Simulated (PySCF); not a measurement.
The PySCF input:
```python
from pyscf import gto, scf, solvent

mol = gto.Mole()
mol.atom = '''
    C    -0.00000000   -0.00000000   -0.48312722
    N     0.00000000    0.00000000    0.64165945
    H    -0.00000000   -0.00000000   -1.59285286
'''
mol.basis = 'def2-tzvp'
mol.charge = 1
mol.spin = 1
mol.verbose = 4
mol.build()

mf = scf.UHF(mol)
mf = mf.PCM()
mf.with_solvent.method = 'IEF-PCM'
mf.with_solvent.eps = 4.7113
mf.with_solvent.r_probe = 0.5
mf.kernel()
```

Q: What does this run give for the total energy, <S^2>, nuclear repulsion energy, number of basis functions, HOMO energy?

A: 
The total energy is -92.544808 Ha and the <S^2> comes out as 0.755. The nuclear repulsion energy is 24.2786 Eh and the number of basis functions is 68. The HOMO energy is -20.02 eV.

These values belong to the state on which the SCF converged, which isn't shown to be the lowest.
